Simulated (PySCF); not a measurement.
**Os(C2H2)4 at several levels of theory**

Computed with PySCF 2.14.0 (density fitting, no spin-orbit coupling) at the geometry relaxed with B3LYP:

```xyz
17
Os(C2H2)4 (triplet)
Os    0.0000    0.0000   -0.1078
C     2.0085    0.0000    0.8092
C     2.1273    0.0000   -0.4536
H     2.3969    0.0000    1.8212
H     2.7831    0.0000   -1.3204
C     0.0000    2.0085    0.8092
C     0.0000    2.1273   -0.4536
H     0.0000    2.3969    1.8212
H     0.0000    2.7831   -1.3204
C    -2.0085    0.0000    0.8092
C    -2.1273    0.0000   -0.4536
H    -2.3969    0.0000    1.8212
H    -2.7831    0.0000   -1.3204
C     0.0000   -2.0085    0.8092
C     0.0000   -2.1273   -0.4536
H     0.0000   -2.3969    1.8212
H     0.0000   -2.7831   -1.3204
```

```tsv
level	basis	state	HOMO (eV)	gap (eV)	charge on Os1 (e)	dipole about the centre of mass (D)	largest force component (eV/Å)
B3LYP	Os def2-SVP with ECP60, C def2-SVP, H def2-SVP	triplet	-4.43	1.99	-0.04	0.70	0.01
```

HOMO and gap are taken over both spins. Charges are Mulliken's, which hang on the basis. The relaxation used the grid (50, 194), these runs (75, 302) or, all-electron (x2c bases, spin-free X2C Hamiltonian), (99, 590).

(1) A further run in the first row's basis gives HOMO (eV) -5.72, gap (eV) 4.58, charge on Os1 (e) -0.03, dipole about the centre of mass (D) 0.70, largest force component (eV/Å) 0.51. Which level was it?
A. PBE0
B. CAM-B3LYP
C. TPSSh

No frequency check is given that shows the relaxed geometry to be a minimum, and it was reached by following one of several unstable modes of a saddle point. Open shells may have lower solutions than the one found.

## Answers

(1) B. The others give HOMO -4.70 eV (PBE0); -4.19 eV (TPSSh).

Time and hardware: 4 timed runs behind this (inputs of 17 atoms) took 51 s to 1.7 min of wall time each, on 4 threads of Intel Xeon 6975P-C (Granite Rapids). The hosts were shared with other jobs.
